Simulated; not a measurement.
All-electron atom: Hs V in [Rn] 5f14 6d4.

Calculated with a radial shooting solver on a logarithmic mesh with Libxc functionals: Dirac Kohn-Sham, LDA (Slater exchange, Perdew-Wang correlation), spin-unpolarised, spherical densities, finite nucleus; open shells fill j = l - 1/2 first; Fermi nuclear charge, rms radius 5.97 fm (estimated from 0.836 A^(1/3) + 0.57 fm).

Energy parts (eV):
total: -1165664.32
kinetic: 1599602.49
electron-nucleus: -3165014.68
Hartree: 416910.19
exchange-correlation: -17162.31

Orbitals (lengths in bohr, moments of r in powers of bohr; <r^-3> diverges for s and p1/2; r(max) is where P^2 peaks):
\begin{tabular}{lrrrrr}
orbital & occ. & eigenvalue (eV) & <r^4> & r(max) & <r^-3> \\ \hline
1s1/2 & 2 & -173392.7 & 7.890e-08 & 0.005816 & - \\
2s1/2 & 2 & -34641.48 & 9.712e-06 & 0.03717 & - \\
2p1/2 & 2 & -33702.62 & 5.163e-06 & 0.02482 & - \\
2p3/2 & 4 & -24880.22 & 0.00001386 & 0.03612 & 64320 \\
3s1/2 & 2 & -9208.962 & 0.0003478 & 0.1064 & - \\
3p1/2 & 2 & -8753.286 & 0.0002828 & 0.09712 & - \\
3p3/2 & 4 & -6638.512 & 0.0005765 & 0.1191 & 17160 \\
3d3/2 & 4 & -5919.514 & 0.0003496 & 0.09030 & 3104 \\
3d5/2 & 6 & -5541.328 & 0.0004209 & 0.09580 & 2132 \\
4s1/2 & 2 & -2598.034 & 0.006598 & 0.2357 & - \\
4p1/2 & 2 & -2377.928 & 0.006405 & 0.2300 & - \\
4p3/2 & 4 & -1784.291 & 0.01189 & 0.2707 & 4936 \\
4d3/2 & 4 & -1438.933 & 0.01143 & 0.2567 & 867.5 \\
4d5/2 & 6 & -1339.366 & 0.01332 & 0.2675 & 575.3 \\
4f5/2 & 6 & -884.6393 & 0.01130 & 0.2197 & 154.5 \\
4f7/2 & 8 & -855.8032 & 0.01213 & 0.2243 & 140.9 \\
5s1/2 & 2 & -675.4698 & 0.09890 & 0.4719 & - \\
5p1/2 & 2 & -579.1952 & 0.1096 & 0.4775 & - \\
5p3/2 & 4 & -413.7211 & 0.2052 & 0.5557 & 1366 \\
5d3/2 & 4 & -273.0328 & 0.2852 & 0.5784 & 213.2 \\
5d5/2 & 6 & -249.1615 & 0.3379 & 0.6014 & 138.1 \\
6s1/2 & 2 & -145.9327 & 1.943 & 0.9555 & - \\
6p1/2 & 2 & -113.4011 & 2.713 & 1.012 & - \\
5f5/2 & 6 & -86.8770 & 0.9460 & 0.6645 & 25.19 \\
5f7/2 & 8 & -82.3599 & 1.055 & 0.6783 & 22.44 \\
6p3/2 & 4 & -82.2418 & 5.850 & 1.212 & 241.6 \\
6d3/2 & 4 & -45.5367 & 17.15 & 1.483 & 24.07 \\
6d5/2 & 0 & -42.9055 & 20.78 & 1.561 & 15.09 \\
7s1/2 & 0 & -42.5001 & 48.01 & 2.136 & - \\
7p1/2 & 0 & -34.1638 & 77.17 & 2.389 & - \\
7p3/2 & 0 & -28.5700 & 139.8 & 2.822 & 47.38 \\
7d3/2 & 0 & -18.8567 & 414.7 & 3.713 & 5.433 \\
7d5/2 & 0 & -18.2451 & 471.3 & 3.853 & 3.610 \\
6f5/2 & 0 & -17.8655 & 227.8 & 2.841 & 0.9096 \\
6f7/2 & 0 & -17.7042 & 238.5 & 2.884 & 0.8500 \\
\end{tabular}

The highest occupied level is 6d3/2 at -45.537 eV. The electron density at the nucleus is 2.448e+07 e/bohr^3. The density falls to 0.001 e/bohr^3 at r = 3.37 bohr. Summed over all electrons, <r^2> = 47.36 bohr^2, which gives a Langevin (diamagnetic) susceptibility term of -37.5 x 10^-6 cm^3/mol. For comparison, the ionisation energy in NIST's Atomic Spectra Database is 51.2 eV (semi-empirical). In exact Kohn-Sham theory the highest level is minus the ionisation energy, but local and semilocal functionals leave it too shallow, through self-interaction and a potential that decays too fast; potentials with the right tail come closer.

Beside tabulated values, note that spin-unpolarised runs miss the spin-polarisation part of the exchange energy of open shells.

Run time: the run behind this took 0.3 s on one thread (processor not recorded).
